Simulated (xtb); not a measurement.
xtb input (GFN1-xTB):

```bash
xtb mol.xyz --gfn 1 --sp --chrg -1 --uhf 0
```
mol.xyz:
```
2

Se    -0.00000000    -0.00000000    -0.04223725
H      0.00000000     0.00000000     1.43606650
```

End of the output:

```
         :::::::::::::::::::::::::::::::::::::::::::::::::::::
         ::                     SUMMARY                     ::
         :::::::::::::::::::::::::::::::::::::::::::::::::::::
         :: total energy              -4.007989696383 Eh    ::
         :: gradient norm              0.005107761605 Eh/a0 ::
         :: HOMO-LUMO gap              6.169929186942 eV    ::
         ::.................................................::
         :: SCC energy                -4.012993566335 Eh    ::
         :: -> electrostatic           0.187626937283 Eh    ::
         :: repulsion energy           0.005147967049 Eh    ::
         :: dispersion energy         -0.000144097098 Eh    ::
         :: halogen bond corr.         0.000000000000 Eh    ::
         :: add. restraining           0.000000000000 Eh    ::
         :: total charge              -1.000000000000 e     ::
         :::::::::::::::::::::::::::::::::::::::::::::::::::::

           -------------------------------------------------
          |                Property Printout                |
           -------------------------------------------------

    * Orbital Energies and Occupations

         #    Occupation            Energy/Eh            Energy/eV
      -------------------------------------------------------------
         1        2.0000           -0.4238676             -11.5340
         2        2.0000           -0.1556849              -4.2364
         3        2.0000           -0.0277480              -0.7551
         4        2.0000           -0.0277480              -0.7551 (HOMO)
         5                          0.1989927               5.4149 (LUMO)
         6                          0.2434612               6.6249
         7                          0.3449293               9.3860
         8                          0.3449293               9.3860
         9                          0.3449293               9.3860
        10                          0.3449293               9.3860
        11                          0.8179632              22.2579
      -------------------------------------------------------------
                  HL-Gap            0.2267407 Eh            6.1699 eV
             Fermi-level            0.0856223 Eh            2.3299 eV

  Mulliken/CM5 charges         n(s)   n(p)   n(d)
     1Se   -0.90665 -0.95466   1.936  4.985 -0.014
     2H    -0.09335 -0.04534   1.093  0.000  0.000

Wiberg/Mayer (AO) data.
largest (>0.10) Wiberg bond orders for each atom

 ---------------------------------------------------------------------------
     #   Z sym  total        # sym  WBO       # sym  WBO       # sym  WBO
 ---------------------------------------------------------------------------
     1  34 Se   1.007 --     2 H    1.007
     2   1 H    1.007 --     1 Se   1.007
 ---------------------------------------------------------------------------

Topologies differ in total number of bonds
Note: The following floating-point exceptions are signalling: IEEE_DENORMAL
normal termination of xtb
Writing topology from bond orders to xtbtopo.mol

 dipole moment from electron density (au)
     X       Y       Z
  -0.0000  -0.0000  -0.0504  total (Debye):    0.128

           -------------------------------------------------
          | TOTAL ENERGY               -4.007989696383 Eh   |
          | GRADIENT NORM               0.005107761605 Eh/α |
          | HOMO-LUMO GAP               6.169929186942 eV   |
           -------------------------------------------------

------------------------------------------------------------------------
------------------------------------------------------------------------
 total:
 SCF:
```
